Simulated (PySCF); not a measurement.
CHBCl2Te.
Atom-mapped SMILES: `[Cl:1][B:2]([Cl:3])[CH:4]=[Te:5]` (hydrogens: H6 on C4)

A GFN2-xTB structure was refined with PBE0-D3(BJ)/def2-SVP geometry optimisation, gas phase, def2 core potentials past Kr in PySCF. Its GFN2-xTB values:

```tsv
coordinate	GFN2-xTB
Cl1–B2	1.729 Å
B2–Cl3	1.730 Å
B2–C4	1.559 Å
C4=Te5	1.974 Å
C4–H6	1.074 Å
Cl1–B2–Cl3	120.3°
Cl1–B2–C4	117.7°
B2–C4–Te5	121.7°
Cl3–B2–C4	122.0°
```

**Question.** How do these coordinates change at the PBE0-D3(BJ)/def2-SVP level?

**Answer.** 
```json
{"coordinate": "B2–Cl3", "PBE0-D3(BJ)/def2-SVP (Å or °)": "1.757", "change": "+0.027"}
{"coordinate": "C4–H6", "PBE0-D3(BJ)/def2-SVP (Å or °)": "1.097", "change": "+0.023"}
{"coordinate": "Cl1–B2", "PBE0-D3(BJ)/def2-SVP (Å or °)": "1.746", "change": "+0.017"}
{"coordinate": "B2–C4", "PBE0-D3(BJ)/def2-SVP (Å or °)": "1.550", "change": "-0.009"}
{"coordinate": "C4=Te5", "PBE0-D3(BJ)/def2-SVP (Å or °)": "1.968", "change": "-0.006"}
{"coordinate": "Cl1–B2–C4", "PBE0-D3(BJ)/def2-SVP (Å or °)": "123.3", "change": "+5.6"}
{"coordinate": "B2–C4–Te5", "PBE0-D3(BJ)/def2-SVP (Å or °)": "126.0", "change": "+4.3"}
{"coordinate": "Cl3–B2–C4", "PBE0-D3(BJ)/def2-SVP (Å or °)": "117.9", "change": "-4.1"}
{"coordinate": "Cl1–B2–Cl3", "PBE0-D3(BJ)/def2-SVP (Å or °)": "118.8", "change": "-1.5"}
```

The energy falls by 9.2 kJ/mol over 5 energy and gradient evaluations, the largest force component goes from 0.0156 to 3.5e-04 Eh/bohr, and the atoms move by 0.093 Å rms after alignment. The bond that changes most is B2–Cl3 (ends: three-coordinate boron; chlorine bonded to B), which lengthens by 0.027 Å. Bonds longer at the end by more than 0.005 Å: 3 of 5; shorter: 2. Rotational constants go from 3814, 681.8, 578.4 to 3472, 655.1, 551.1 MHz.

The run used 95 basis functions and 41 SCF cycles in all. The run took 18 s of wall time on one thread of an Arm Neoverse V2, no GPU, shared host, and the process peaked at 0.40 GiB of memory.

PBE0-D3(BJ)/def2-SVP frequencies: not computed here.

Conformer computed: `[Cl:1][B:2]([Cl:3])[CH:4]=[Te:5]`: Cl1–B2–C4–Te5 1°.
